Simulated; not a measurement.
Reactions of C2H10B2Si, SMILES `CCBB[SiH3]`.

Isolated molecules relaxed with PBE0-D4/def2-TZVP; ΔE leaves out vibrations. CCSD(T)/CBS is the MP2 limit (def2-TZVPP, def2-QZVPP) plus CCSD(T) − MP2 in def2-TZVPP, frozen cores. This one scheme is used for every species. Double bonds are as drawn, so ΔE can hold a change between cis and trans. One conformer a species, not always the lowest.

**Question.** Order these by ΔE at CCSD(T)/CBS, lowest first. (An estimate is asked.)
A. `CCBB[SiH3]` + `O/C=C/[SiH3]` → `O/C=C/[SiH2][SiH3]` + `BBCC`
B. `CCBB[SiH3]` → `CBB(C)[SiH3]`
C. `CCBB[SiH3]` + `B/C=C/O` → `B/C=C/O[SiH3]` + `BBCC`
D. `CCBB[SiH3]` + `C[SiH]1B[SiH2]1` → `C[SiH]1[SiH2]B1[SiH3]` + `BBCC`
E. `CCBB[SiH3]` + `OCF` → `CCOCF` + `BB[SiH3]`
F. `CCBB[SiH3]` + H₂O → `CCBBO` + SiH₄
G. `CCBB[SiH3]` → `BB[SiH3]` + ethylene

**Answer.** F (-124.6 kJ/mol), C (-76.6 kJ/mol), B (-50.7 kJ/mol), D (-25.9 kJ/mol), A (0.0 kJ/mol), E (+64.4 kJ/mol), G (+141.5 kJ/mol).

Largest T1 diagnostic: 0.015, for `BB[SiH3]`.

Wall times of runs on species here: CCSD(T)/def2-TZVPP single point (16 runs), 0.3 s to 17 min each. They ran on 2 to 4 threads of various AMD EPYC, Arm Neoverse and Intel Xeon processors (where recorded), plus one NVIDIA H100 GPU for one of the runs. Some shared hosts and GPUs; development build.
